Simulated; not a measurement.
All-electron atom: Ca I in [Ne] 3s1 3p6 4s2 3d1 (not the ground configuration). Method: non-relativistic Kohn-Sham, TPSS, spin-unpolarised, spherical densities, point nucleus; meta-GGA in the generalised Kohn-Sham scheme; computed with a radial shooting solver on a logarithmic mesh with Libxc functionals.

Normalised radial functions P(r) = r R(r), r in bohr:

```
   r/bohr * 1s, o 2p, + 3d (the largest magnitude, 3.24, reaches the edge; | marks zero, & curves that meet)
  0.01174 +o                          *
  0.01356 +o                             *
  0.01554 +o                                *
  0.01795 +o                                   *
  0.02073 +o                                       *
  0.02374 + o                                         *
  0.02742 + o                                            *
  0.03142 +  o                                              *
  0.03628 +   o                                               *
  0.04157 +    o                                                *
  0.04801 +     o                                                *
  0.05544 +       o                                              *
  0.06352 +        o                                            *
  0.07336 +          o                                       *
  0.08405 +            o                                  *
  0.09706 +               o                          *
   0.1112 +                 o                  *
   0.1284 |+                   o         *
   0.1483 |+                      &
   0.1699 |+                *       o
   0.1962 | +          *              o
   0.2248 | +      *                   o
   0.2597 |  + *                       o
   0.2975 |  &                        o
   0.3436 |*  +                     o
   0.3968 |*   +                 o
   0.4546 *     +             o
    0.525 *      +        o
   0.6015 *       +   o
   0.6946 *       o +
   0.7958 *     o    +
   0.9191 *  o       +
    1.061 * o         +
    1.216 *o          +
    1.404 &           +
    1.609 &          +
    1.858 &         +
    2.129 &        +
    2.459 &       +
    2.839 &      +
    3.253 &     +
    3.757 &    +
    4.304 &   +
    4.971 &  +
    5.695 & +
    6.577 &+
    7.596 &+
    8.703 &
    10.05 &
    11.51 &
     13.3 &
    15.24 &
    17.59 &
```

1s: eigenvalue -3945.0 eV, 0 radial nodes, <r> = 0.0773 bohr, 90 % of the charge inside 0.138 bohr. 2p: eigenvalue -340.26 eV, 0 radial nodes, <r> = 0.328 bohr, 90 % of the charge inside 0.541 bohr. 3d: eigenvalue -3.493 eV, 0 radial nodes, <r> = 1.93 bohr, 90 % of the charge inside 3.46 bohr.

Timing: the run behind this took 0.07 s of wall time on one thread (processor not recorded).
